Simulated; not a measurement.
Calculated with an electronic-structure code (gas phase, PBE0-D4/def2-TZVP geometries, no zero-point term in ΔE). CBS: MP2 limit from def2 TZ/QZ plus the TZ coupled-cluster correction, frozen cores. This one scheme is used for every species. Functionals use def2-TZVPP. B3LYP here is the variant with VWN-RPA as its local correlation; programs differ in this. For Br outer-core shells are correlated without core-valence functions, which leaves a few kJ/mol of doubt a bond. Scalar relativity is left out up to krypton. Each species was taken in one conformer, which may not be the lowest.

`FB(Cl)Br` + `C=C[SiH2]O` → `O[SiH2]B(F)Br` + `C=CCl`  (formal exchange of groups at a B–Cl bond)

`FB(Cl)Br`:

Cartesian coordinates in Å:
```
F 1.284 0.213 -0.582
B 0.098 -0.005 -0.074
Cl -0.983 -1.106 -0.870
Br -0.399 0.897 1.526
```

`C=C[SiH2]O`:

```xyz
10

C     0.967    1.306   -0.223
C     0.747    0.060   -0.635
Si   -0.504   -1.058    0.162
O    -1.394   -0.253    1.294
H     0.425    1.729    0.618
H     1.698    1.955   -0.698
H     1.324   -0.314   -1.480
H    -1.379   -1.630   -0.901
H     0.160   -2.169    0.887
H    -2.044    0.374    0.976
```

`O[SiH2]B(F)Br`:

Z-matrix (Å, degrees):
```
Si
B 1 2.031
O 1 1.646 2 110.1
H 1 1.485 2 110.9 3 119.7
H 1 1.491 2 107.6 3 -122.1
Br 2 1.933 1 118.8 3 11.1
F 2 1.312 1 124.5 3 -170.2
H 3 0.960 1 116.4 2 -21.7
```

`C=CCl`:

```xyz
6

C     0.463   -0.555    0.148
C    -0.467    0.332   -0.151
Cl   -0.222    2.032   -0.057
H     1.453   -0.264    0.475
H     0.237   -1.612    0.065
H    -1.464    0.067   -0.481
```

```csv
level,ΔE (kcal/mol),difference from CCSD(T)/CBS
LDA (SPW92),34.2,-3.1
PBE-D4,33.7,-3.6
revPBE-D4,34.0,-3.3
BLYP-D4,34.6,-2.7
r2SCAN-D4,36.8,-0.5
B97M-V,38.2,0.9
PBE0-D4,35.6,-1.7
B3LYP-D4,36.2,-1.1
r2SCANh-D4,37.3,0.0
r2SCAN0-D4,37.9,0.6
BHLYP-D4,38.1,0.8
CAM-B3LYP-D4,37.1,-0.2
ωB97X-V,36.5,-0.8
ωB97M-V,38.2,0.9
B2PLYP,37.5,0.2
PBE-QIDH,38.2,0.9
PBE,33.5,-3.8
revPBE,33.2,-4.1
BLYP,34.2,-3.1
r2SCAN,36.8,-0.5
PBE0,35.6,-1.7
B3LYP,35.9,-1.4
r2SCANh,37.3,0.0
r2SCAN0,37.8,0.5
BHLYP,38.0,0.7
LC-ωPBE,36.7,-0.6
RPA@PBE/def2-TZVPP,36.8,-0.5
MP2/def2-SVP,43.5,6.2
CCSD/def2-SVP,41.5,4.2
CCSD(T)/def2-SVP,41.2,3.9
HF/def2-TZVPP,39.6,2.3
MP2/def2-TZVPP,40.0,2.7
SCS-MP2/def2-TZVPP,39.1,1.8
CCSD/def2-TZVPP,38.2,0.9
HF/def2-QZVPP,39.6,2.3
MP2/def2-QZVPP,39.7,2.4
SCS-MP2/def2-QZVPP,38.8,1.5
HF/CBS(def2),39.6,2.3
MP2/CBS(def2),39.4,2.1
CCSD/CBS(def2),37.7,0.4
CCSD(T)/CBS,37.3,0
```

Question: What do rigid-rotor, harmonic-oscillator terms from PBE0-D4/def2-TZVP frequencies (298.15 K, 1 bar) make of the CCSD(T)/CBS value? (Estimate.)

Answer: the program gave: ΔZPE = -0.5 kcal/mol, ΔH = +37.1 kcal/mol, ΔS = 11 J/(mol·K), ΔG = +36.3 kcal/mol. Modes under 50 cm⁻¹ make the entropy rough.

Largest T1 diagnostic among the species: 0.012.

From BLYP to BHLYP (50 % exact exchange), in def2-TZVPP and without D4, ΔE moves by +3.8 kcal/mol. Leaving LDA and LC-ωPBE aside and taking each functional with its dispersion term where it has one, the values spread over 4.5 kcal/mol, from PBE-D4 to B97M-V.

CCSD(T)/CBS has its own doubt, a few kJ/mol and more with outer-core shells, so smaller differences from it don't rank the levels.

Wall-clock times of runs on species here (4 to 10 atoms): LC-wPBE/def2-TZVPP single point (2 runs), 0.55 to 2.6 s each on 4 threads; PBE0-D4/def2-TZVPP single point (4 runs), 0.6 to 5.5 s each on 2 to 4 threads; CCSD(T)/def2-SVP single point (4 runs), 0.35 to 6.5 s each on 2 to 4 threads; r2SCAN0-D4/def2-TZVPP single point (4 runs), 0.95 to 9.5 s each on 2 to 4 threads; MP2/def2-QZVPP single point (3 runs), 14 to 40 s each on 2 to 4 threads; CCSD(T)/def2-TZVPP single point (4 runs), 4.2 s to 2.8 min each on 2 to 4 threads. They ran on Arm Neoverse V1 or Intel Xeon Platinum 8488C (where recorded). Some hosts were shared with other jobs. The program was a development build.
